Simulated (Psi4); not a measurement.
Cl5Nb, singlet, geometry from GFN2-xTB (such geometries of metal compounds can be far from the true shape) (core potentials on Nb). Base run: B3LYP/def2-SVP (Psi4).

Input for Psi4:
```
memory 2 GB

molecule mol {
0 1
  Nb    0.000000    0.000000    0.000000
  Cl    1.857890   -0.395840   -1.218984
  Cl    0.992610   -0.983746    1.832318
  Cl   -0.992610    0.983746   -1.832318
  Cl   -1.652178   -1.536142    0.070291
  Cl   -0.205712    1.931982    1.148693
}

set basis def2-svp
set reference rks

energy('b3lyp')
print_variables()
```

Variants of this job, named by their change:

```json
[
 {"change": "base", "ΔE vs base (eV)": "0.00", "<S^2>": "0.000", "SCF cycles": "10", "dipole (D)": "0.00"},
 {"change": "charge = 0; multiplicity = 5", "ΔE vs base (eV)": "6.77", "<S^2>": "6.009", "SCF cycles": "24", "dipole (D)": "0.00"},
 {"change": "charge = 0; multiplicity = 3", "ΔE vs base (eV)": "3.18", "<S^2>": "2.005", "SCF cycles": "17", "dipole (D)": "0.47"},
 {"change": "charge = 2; multiplicity = 1", "ΔE vs base (eV)": "27.53", "<S^2>": "0.000", "SCF cycles": "13", "dipole (D)": "-"},
 {"change": "reference = unrestricted", "ΔE vs base (eV)": "0.00", "<S^2>": "0.000", "SCF cycles": "10", "dipole (D)": "0.00"},
 {"change": "charge = 1; multiplicity = 2", "ΔE vs base (eV)": "10.86", "<S^2>": "0.759", "SCF cycles": "16", "dipole (D)": "-"},
 {"change": "charge = 1; multiplicity = 4", "ΔE vs base (eV)": "13.70", "<S^2>": "3.760", "SCF cycles": "14", "dipole (D)": "-"},
 {"change": "charge = -1; multiplicity = 2", "ΔE vs base (eV)": "-2.41", "<S^2>": "0.753", "SCF cycles": "11", "dipole (D)": "-"}
]
```

Open shells are given as the SCF converged; they aren't shown to be the lowest states, and a large step between rows can be another state.

All states are at the same geometry, so the differences are vertical. Another spin state of an ion may lie lower. Anions depend strongly on diffuse functions, and one that lies above the neutral species isn't bound at this level. A row whose <S^2> is well above S(S+1) is a mixture of spin states.
